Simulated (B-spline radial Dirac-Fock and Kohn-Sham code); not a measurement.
Compton profile of Th³³⁺

System: the Th³³⁺ ion in the configuration [Kr] 4d10 4f11.

Calculated with a B-spline atomic structure program, using the impulse approximation on Dirac-Fock orbitals of the configuration average with a finite nucleus. pz is in atomic units of momentum; subshell profiles are per electron, for a selection of subshells; open shells are spread over both j values by their weights.

```
  pz   J total   J 3p3/2   J 4s1/2   J 4p1/2   J 4f7/2
   0     2.543    0.0388     0.116    0.0729    0.0457
0.61     2.535    0.0388     0.113    0.0729    0.0457
0.88     2.528    0.0388     0.109    0.0728    0.0457
 1.3     2.509    0.0388     0.102    0.0726    0.0457
 1.8     2.478    0.0388    0.0914    0.0719    0.0457
 2.6     2.404    0.0386    0.0710    0.0692    0.0457
 3.8     2.237    0.0380    0.0420    0.0601    0.0454
 5.4     1.917    0.0361    0.0192    0.0408    0.0434
 7.8     1.375    0.0305    0.0128    0.0155    0.0346
  11    0.8454    0.0198    0.0102   0.00562    0.0190
  16    0.4484   0.00679   0.00245   0.00464   0.00534
  23    0.2168   0.00185   0.00127   0.00121  0.000807
  33   0.09283   0.00160  0.000570  0.000313  6.60e-05
  48   0.03432  0.000748  6.36e-05  0.000242  2.83e-06
  69   0.01251  0.000167  3.88e-05  8.30e-05    < 1e-6
  99  0.004441  2.38e-05  2.33e-05  1.79e-05    < 1e-6
```

J(0) = 2.543. The 4d5/2 subshell gives the largest part, 14 %.

Mean momentum ⟨p⟩ by subshell (a.u.): 1s1/2 107, 2s1/2 38.0, 2p1/2 49.4, 2p3/2 40.3, 3s1/2 19.0, 3p1/2 22.5, 3p3/2 19.8, 3d3/2 23.8, 3d5/2 23.0, 4s1/2 10.3, 4p1/2 11.7, 4p3/2 10.6, 4d3/2 12.0, 4d5/2 11.6, 4f5/2 12.9, 4f7/2 12.7.
